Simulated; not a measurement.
## 1,2-elimination

Start structure (C₂H₈BNS, closed shell), relaxed at PBE0-D4/def2-TZVP:

| atom | x (Å) | y (Å) | z (Å) |
| --- | --- | --- | --- |
| B1 | -0.2242 | 0.7775 | 1.1664 |
| N2 | -0.0538 | -0.1292 | 0.1220 |
| C3 | -0.2926 | -1.5421 | 0.3182 |
| C4 | 0.3619 | 0.1774 | -1.2230 |
| S5 | 0.0205 | 2.5728 | 1.1607 |
| H6 | 0.4118 | 2.7739 | -0.1076 |
| H7 | -0.5789 | 0.3623 | 2.2302 |
| H8 | 0.6149 | -2.1237 | 0.1162 |
| H9 | -0.6042 | -1.7279 | 1.3443 |
| H10 | -1.0766 | -1.9034 | -0.3580 |
| H11 | 0.5194 | 1.2456 | -1.3544 |
| H12 | 1.2978 | -0.3379 | -1.4688 |
| H13 | -0.3961 | -0.1453 | -1.9461 |

The step: C₂H₈BNS ([CH3][N]([CH3])[BH][SH]) → BHS ([BH][S]) + C₂H₇N (CNC) (still joined by a long B–N bond); bonds formed: N2–H6; bonds broken: S5–H6; bonds weakened to dative contacts: B1–N2. Program: an electronic-structure code. Basis: def2-TZVPP and def2-QZVPP. Cores are frozen in the correlated methods. Extrapolation: Hartree–Fock as exp(−7.88 √X), correlation as X^−2.97. Energies below are by CCSD(T) at an estimated basis limit (MP2 extrapolated from triple and quadruple zeta, plus CCSD(T) − MP2 in triple zeta).

(1) What are the electronic barrier and the energy of the step, from the start structure to the end structure? (Judge from chemistry; the value comes from the calculation.)

No T1 diagnostic of these runs exceeds 0.016.

## Answers

(1) Computed: Barrier 1.816 eV; step energy 0.802 eV (uphill); reverse barrier, their difference, 1.013 eV. Barrier and step energy count from the start structure, the reverse barrier from the end structure.

The saddle point: One imaginary mode of 1349i cm⁻¹.
```
 pair  start (Å)  saddle (Å)  end (Å)
N2–H6       2.95        1.42     1.02
B1–N2       1.39        1.53     1.61
S5–H6       1.34        1.59     2.61
```

Zero-point energy (harmonic, PBE0-D4): ZPE is 2.887 eV at the start and 2.795 eV at the saddle, so the barrier goes from 1.816 to 1.724 eV.

Labels in which every atom is bracketed show which atoms are joined, not bond orders.

For scale, one of the runs: CCSD(T)/def2-TZVPP, 278 basis functions, launched by `dft run in.yaml --threads 8 --pin off --events-out ev --progress --plain --max-ram 19148MiB`. Time: 37 s of wall clock on 8 CPU threads of an AMD EPYC 9R45; the host was shared. Peak host memory: 7.9 GiB.
